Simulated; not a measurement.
In(NMe2Et)H3 (C4H14InN). Charge 0, multiplicity 1. Geometry r2SCAN-D4/def2-SVP, basis def2-TZVP.

```
atom   x (Å)   y (Å)   z (Å)
 In1  -1.071   1.939  -0.506
  N2  -0.291  -0.313  -0.154
  C3  -1.494  -1.135   0.028
  C4   0.432  -0.746  -1.356
  C5   0.547  -0.407   1.064
  C6   1.803   0.444   1.042
  H7  -1.228  -2.198   0.188
  H8  -2.138  -1.052  -0.858
  H9  -2.058  -0.775   0.902
 H10   1.285  -0.082  -1.549
 H11   0.796  -1.788  -1.252
 H12  -0.244  -0.692  -2.222
 H13  -0.094  -0.098   1.905
 H14   0.809  -1.475   1.229
 H15   2.295   0.381   2.024
 H16   1.570   1.502   0.847
 H17   2.531   0.106   0.289
 H18  -2.375   1.483  -1.571
 H19   0.355   2.640  -1.219
 H20  -1.427   2.266   1.169
```

```tsv
run	HOMO (eV)	LUMO (eV)
A	-6.07	-0.64
B	-7.23	0.08
C	-6.35	-0.26
D	-6.47	-0.62
E	-6.83	-0.27
```

In the def2 sets In takes a core potential; there is no spin–orbit coupling. HSE06 is defined as in plane-wave codes, on full-range PBE exchange.

**Question.** The runs used B97M-V, HSE06, PBE, PBE0, r2SCAN. Estimate which is which.

**Answer.** A PBE (0 % exact exchange); B PBE0 (25 % exact exchange); C r2SCAN (0 % exact exchange); D B97M-V (0 % exact exchange); E HSE06 (range-separated). Exact exchange lowers occupied and raises empty levels; among semilocal functionals meta-GGAs tend to open the gap a little, and such runs are hard to tell apart. The gap grows from 5.42 eV (PBE) to 7.31 eV (PBE0).

Time and hardware: 5 timed runs behind this (inputs of 20 atoms) needed 6.5 to 11 s of wall time each (median 10 s), on one NVIDIA H100 GPU, with 2 threads of AMD EPYC 7R13. Among them: r2SCAN-D4/def2-TZVP single point, 10 s; B97M-V/def2-TZVP single point, 11 s. Each time covers all that its run computed. The hosts and some GPUs were shared, so the times are rough. The program was a development build.
